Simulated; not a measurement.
Results of a calculation; reference values are marked as such.
Species: Gd LII. Configuration: [Ne] 3p1 4s2 (not the ground configuration).

Level of theory: scalar-relativistic Kohn-Sham, PW91, spin-polarised, spherical densities, point nucleus; open shells are filled with parallel spins first (spin-orbit coupling, left out, can overturn this in heavy ions) (a radial shooting solver on a logarithmic mesh with Libxc functionals).

Energy parts (hartree):
total: -8411.3406
kinetic: 9193.2213
electron-nucleus: -18288.0800
Hartree: 805.4499
exchange-correlation: -121.9318

Orbitals (lengths in bohr, moments of r in powers of bohr; <r^-3> diverges for s and p1/2; r(max) is where P^2 peaks):
orbital  occ.  eigenvalue (hartree)  <r^-3>      <r^2>   r(max)
1s up       1             -1983.955       -  0.0006537  0.01391
1s down     1             -1983.833       -  0.0006536  0.01391
2s up       1             -438.3825       -   0.009933  0.07837
2s down     1             -438.2484       -   0.009924  0.07837
2p up       3             -406.3538   11820   0.007939  0.06328
2p down     3             -406.1969   11820   0.007933  0.06329
3p up       1             -168.6879    3234    0.05263   0.2020
3p down     0             -168.2387    3223    0.05279   0.2023
4s up       1             -95.42252       -     0.1859   0.4117
4s down     1             -95.37066       -     0.1862   0.4121

The highest occupied level is 4s down at -2595.2 eV. The configuration is held as typed, so some empty levels lie below it. Spin moment in Bohr magnetons: 1.

Cost: the run behind this took 0.13 s of wall time on one thread (processor not recorded).
